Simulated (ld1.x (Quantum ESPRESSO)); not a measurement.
**Building the RRKJ potential for Pm (LDA (PZ), scalar-relativistic).**

promethium, norm-conserving RRKJ (Kleinman–Bylander form), made with ld1.x (Quantum ESPRESSO) 7.5 (LDA (PZ), scalar-relativistic). Core [Kr] 4d10, reference 4f5 5s2 5p6 5d0 6s2 6p0. Waves: 5s (bound): rc 1.65 bohr; 5p (bound): rc 2.65 bohr; 4f (bound): rc 1.45 bohr; 5d (bound, empty): rc 4.00 bohr. Local part: the d channel. Core correction: Bessel-smoothed model core inside 1.40 bohr. rho0 = 0.005.

Occupied shells without a wave of their own: 6s. They enter only through the test configuration that unscreens the potential, and ld1.x also counts them in the model core charge.

Question: Is a potential produced?

Answer: No. ld1.x (Quantum ESPRESSO) 7.5 stopped with "run_pseudo: Errors in PS-KS equation": the pseudo-atom solver did not find the valence states with the expected number of nodes, which is the usual sign of a ghost state. Before that it printed "Warning: n=2, l=0 expected 1 nodes, found 2".

Timing: the run behind this lasted 1.1 s of wall time on one thread (processor not recorded).
